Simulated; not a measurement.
Reaction (ligand exchange at the Si–C bond): `N=C(O)[SiH2][SeH]` + CH₃OH → `CO[SiH2][SeH]` + `N=CO`

Program: an electronic-structure code. Geometries: PBE0-D4/def2-TZVP. ΔE: electronic, gas phase. CBS: MP2 limit from def2 TZ/QZ plus the TZ coupled-cluster correction, frozen cores. This one scheme is used for every species. DFT in def2-TZVPP. B3LYP here is the variant with VWN-RPA as its local correlation; programs differ in this. For Se outer-core shells are correlated without core-valence functions, which leaves a few kJ/mol of doubt a bond. Scalar relativity is left out up to krypton. One conformer a species, not always the lowest.

```tsv
level	ΔE (kcal/mol)
B3LYP-D4	-28.0
r2SCAN	-28.4
PBE0	-27.1
MP2/def2-TZVPP	-28.7
SCS-MP2/def2-TZVPP	-29.1
CCSD/def2-TZVPP	-28.8
SCS-MP2/def2-QZVPP	-29.2
MP2/CBS(def2)	-28.6
```

What does CCSD(T)/CBS give? (An estimate is asked.)

The program gave: -28.0 kcal/mol. The listed levels differ from it by 0.0, -0.4, 0.9, -0.7, -1.1, -0.8, -1.2, -0.6 kcal/mol.

Largest T1 diagnostic among the species: 0.014.

From PBE to PBE0 (25 % exact exchange), in def2-TZVPP and without D4, ΔE moves by −1.4 kcal/mol. In def2-TZVPP, CCSD(T) changes the Hartree–Fock value by +4.6 kcal/mol (the triples alone add +0.8 kcal/mol) and MP2 changes it by +4.0 kcal/mol. The D4 term adds +0.8 kcal/mol with B3LYP and +0.5 kcal/mol with PBE0; it sums over pairs of atoms, weighted by their polarisabilities, and B3LYP, whose exchange is more repulsive, gets the larger term.

CCSD(T)/CBS has its own doubt, a few kJ/mol and more with outer-core shells, so smaller differences from it don't rank the levels.

Wall-clock times of runs on species here (6 to 10 atoms): PBE0-D4/def2-TZVPP single point (4 runs), 0.85 to 4.3 s each on 2 to 4 threads; PBE0-D4/def2-TZVP relaxation (4 runs), 6 to 83 s each on 2 to 4 threads; PBE0-D4/def2-TZVP vibrational analysis (3 runs), 23 s to 2.2 min each on 2 to 4 threads; CCSD(T)/def2-QZVPP single point (2 runs), 87 s to 9.2 min each on 2 threads. They ran on Arm Neoverse V1 or Arm Neoverse V2 (where recorded). Some hosts were shared, so the times are rough. The program was a development build.
